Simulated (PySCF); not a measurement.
# Two-component Hartree-Fock for Md⁵⁵⁺ (mendelevium, charge +55)

Start: [Kr] 4d10. Calculated with PySCF 2.14 in an uncontracted even-tempered set (16 s from 8.9 bohr⁻², ratio 2.8; 14 p from 12 bohr⁻², ratio 2.8; 9 d from 12 bohr⁻², ratio 2.8; 3 f from 50 bohr⁻², ratio 3): generalised Hartree-Fock with the X2C-1e Hamiltonian and a Gaussian nucleus; one run each with spin-orbit coupling (SO) switched off, then screened by Boettger's factors.

| spinor shell | electrons | ε, spin-free (eV) | ε, screened SO (eV) | weight of nominal j (screened SO) | rms radius, screened SO (bohr) |
| --- | --- | --- | --- | --- | --- |
| 1s1/2 | 2 | -149404.7 | -149259.4 | 1.000 | 0.0131 |
| 2s1/2 | 2 | -31483.2 | -31437.1 | 1.000 | 0.0534 |
| 2p1/2 | 2 | -25857.2 | -30489.1 | 1.000 | 0.0443 |
| 2p3/2 | 4 | -25857.2 | -24341.9 | 1.000 | 0.0551 |
| 3s1/2 | 2 | -10346.6 | -10331.7 | 1.000 | 0.136 |
| 3p1/2 | 2 | -8788.1 | -9902.8 | 1.000 | 0.128 |
| 3p3/2 | 4 | -8788.1 | -8408.3 | 1.000 | 0.149 |
| 3d3/2 | 4 | -7601.7 | -7769.2 | 1.000 | 0.128 |
| 4s1/2 | 2 | -4585.3 | -4580.3 | 1.000 | 0.281 |
| 4p1/2 | 2 | -4020.5 | -4382.8 | 1.000 | 0.279 |
| 4p3/2 | 4 | -4020.5 | -3895.2 | 1.000 | 0.316 |
| 4d3/2 | 4 | -3554.4 | -3608.6 | 1.000 | 0.298 |
| 4d5/2 | 6 | -3554.4 | -3515.7 | 1.000 | 0.308 |

Q: Where does 3d5/2 lie, and what is the 3d spin-orbit splitting (screened SO)?

A: At -7482.4 eV, 286.78 eV above 3d3/2.

```tsv
quantity	spin-free	screened SO
E (hartree)	-33396.28602	-33562.20310
M_J	0	0
⟨J²⟩	0.000	0.000
⟨L²⟩	0.000	0.374
⟨S²⟩	0.000	0.374
```

Breit and QED terms are absent; they matter most for the inner s and p1/2 levels.

Densities and radii are taken from the X2C orbitals without a picture-change correction, which distorts them close to the nucleus.

Without spin-orbit coupling the j labels of p, d and f shells carry no meaning; the spin-free column gives the mean over the occupied spinors of each nl shell.
